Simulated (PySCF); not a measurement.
CH3, charge +1, singlet, geometry from GFN2-xTB (a state made from the parent by changing its charge).

Here is a job for PySCF.
```python
from pyscf import gto, scf, dft

mol = gto.Mole()
mol.atom = '''
    C     0.000000    0.000000    0.000000
    H    -0.029199    1.102235   -0.007533
    H     0.969176   -0.525803    0.007720
    H    -0.939977   -0.576432   -0.000187
'''
mol.basis = 'def2-svp'
mol.charge = 1
mol.spin = 0
mol.verbose = 4
mol.build()

mf = dft.RKS(mol)
mf.xc = 'wb97x_v'
mf.grids.atom_grid = (99, 590)
mf.grids.prune = None
mf.kernel()
```

Question: What does this run give for the HOMO energy, number of basis functions, HOMO-LUMO gap, total energy, Mulliken (on the basis functions themselves) charges in atom order?

Answer: 
- HOMO energy = -24.22 eV
- number of basis functions = 29
- HOMO-LUMO gap = 13.98 eV
- total energy = -39.433399 Ha
- Mulliken (on the basis functions themselves) charges in atom order = C1 0.31, H2 0.23, H3 0.23, H4 0.23
